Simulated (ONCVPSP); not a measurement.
# Pseudopotentials across the periodic table

Generated with ld1.x 7.5 (TM, RRKJ, ultrasoft, PAW), atompaw 4.2 or ONCVPSP 4.0.1. The cutoff is in Ry: for ld1.x and atompaw files where the sum of valence levels is converged to 10 mRy in a Bessel basis, for ONCV files where the hardest occupied wave has 1 mHa per electron of residual kinetic energy. The error is the largest all-electron minus pseudo excitation energy over each file’s own test configurations (ionisations up to +4, promotions, holes and added fractions of an electron), all of which were solved. The labels leave out finer settings (local radius, basis sizes, second energies), which also bear on the numbers. Spin-polarised tests are not counted. The rows are a selection from randomly drawn settings: files with unsolved tests, undetermined cutoffs or missed reference levels are left out.

A true bound ghost makes a file unfit for plane-wave use even where its test errors are small: the radial tests pick states by their node count and pass the ghost by.

```tsv
element	potential	cutoff (Ry)	largest error (meV)	bound ghosts
He	ONCV, PBEsol, scalar-relativistic, rc 0.40/0.45 (sp), local smoothed, core correction no, reference 1s2, qcut 13.5/15.3, projectors 1/1	293	-0.3	none
B	ONCV, LDA (Perdew-Wang 92), scalar-relativistic, rc 1.35/3.75 (sp), local smoothed, core correction yes, reference 2s2 2p1, qcut 4.6/2.8, projectors 2/2	20	+980	none
N	ONCV, PBE, scalar-relativistic, rc 0.75/2.30/2.20 (spd), local smoothed, core correction yes, reference 2s2 2p1.5, qcut 9.1/5.1/4.2, projectors 2/2/3	62	+1480	none
Zn	ONCV, LDA (Perdew-Wang 92), scalar-relativistic, rc 2.00/0.95/0.70 (spd), local smoothed, core correction yes, reference 3p6 3d10 4s2, qcut 2.6/17.1/13.6, projectors 1/1/1	918	-90	s
Ru	ONCV, PBEsol, scalar-relativistic, rc 1.30/1.95/2.00 (spd), local smoothed, core correction no, reference 4s2 4p6 4d7 5p1, qcut 9.4/6.5/9.4, projectors 2/2/2	63	+1.4	none
In	ONCV, PBE, scalar-relativistic, rc 1.25/1.55/1.50 (spd), local smoothed, core correction no, reference 4s2 4p6 4d10 5s1, qcut 9.7/7.1/11.7, projectors 2/2/2	81	-5.1	none
Ir	ONCV, PBE, fully relativistic, rc 2.45/2.20/2.25 (spd), local smoothed, core correction yes, reference 5d7 6s0.5, qcut 2.4/4/6.9, projectors 3/2/3	33	-138	none
Pu	ONCV, PBE, fully relativistic, rc 2.60/1.85/2.40/1.50 (spdf), local smoothed, core correction no, reference 5f6 6s2 6p6 7s1.5, qcut 4.8/4.6/4.2/12.2, projectors 2/2/2/3	106	-33	s, p3/2, p1/2
```

**Question.** Fill in the row for Cl: ONCV, PBE, scalar-relativistic, rc 1.05/1.10/0.95 (spd), local smoothed, core correction no, reference 3s2 3p5, qcut 6.1/9/10, projectors 2/3/2.

**Answer.** cutoff 228 Ry, largest error +29 meV, bound ghosts: s, p.

**Question.** Fill in the row for Li: ONCV, PBEsol, scalar-relativistic, rc 1.00/0.95/1.00 (spd), local smoothed, core correction no, reference 1s2 2s1, qcut 14.6/9/8.9, projectors 2/2/1.

**Answer.** cutoff 113 Ry, largest error +452 meV, bound ghosts: none.

Run times: 10 timed runs behind this took 1.1 to 16 s of wall time each (median 3.4 s), on one thread (processor not recorded).
